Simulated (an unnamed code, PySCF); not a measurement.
Gas-phase reaction R1 + R2 → P1, each structure at its B3LYP-D3(BJ)/def2-TZVP stationary point, reached from a drawn start (curvature not checked).
R1, H2O (SMILES O) (charge 0, multiplicity 1):
```xyz
3

O      0.000     0.000     0.390
H      0.000     0.765    -0.195
H      0.000    -0.765    -0.195
```
R2: H2MoO4 (SMILES [O]=[Mo](=[O])([OH])[OH]), charge 0, multiplicity 1.
P1, H4MoO5 (SMILES O.[O]=[Mo](=[O])([OH])[OH]) (charge 0, multiplicity 1):
```xyz
10

Mo     0.385    -1.064     0.077
O      1.187     0.143     0.968
O      1.509    -2.072    -0.684
O     -0.641    -0.193    -1.206
O     -0.708    -2.072     1.233
H     -0.748     0.777    -1.055
H     -0.741    -3.035     1.230
O     -0.429     2.345    -0.236
H     -0.069     3.094    -0.723
H      0.254     2.077     0.397
```

P less R. No zero-point or thermal terms; no spin–orbit coupling. One arrangement of each flexible species, with no search for the lowest. No counterpoise correction.

Frozen-core correlation throughout. CBS(a, b) extrapolates the correlation energy as X⁻³ and adds the Hartree–Fock energy of set b.

Run with the unnamed code (Gaussian basis) for Hartree–Fock, density functionals and correlated methods; PySCF for the D3/D4 terms. No computed number here is a measurement. Elements past Kr take the def2 small-core potentials, without spin–orbit coupling.

PBE/def2-TZVPPD gives -9.62 kcal/mol for the reaction energy.

Question: How do the other levels lie against it? Give each less PBE: PBE-D3(BJ)/def2-TZVPPD, r2SCAN/def2-TZVPPD, PBE0/def2-TZVPPD, wB97M-V/def2-TZVPPD, B2PLYP/def2-TZVPPD, MP2/CBS(def2-TZVPPD, def2-QZVPPD), MP2/CBS(def2-TZVPPD, def2-QZVPPD) + ΔCCSD(T)/def2-TZVPPD.

Answer: PBE-D3(BJ)/def2-TZVPPD -1.28; r2SCAN/def2-TZVPPD -0.92; PBE0/def2-TZVPPD 0.33; wB97M-V/def2-TZVPPD -0.10; B2PLYP/def2-TZVPPD 1.03; MP2/CBS(def2-TZVPPD, def2-QZVPPD) 0.86; MP2/CBS(def2-TZVPPD, def2-QZVPPD) + ΔCCSD(T)/def2-TZVPPD 0.06 kcal/mol. 4 of 7 lie above PBE; the widest gap is to PBE-D3(BJ)/def2-TZVPPD.

The unnamed code is a first-principles code.
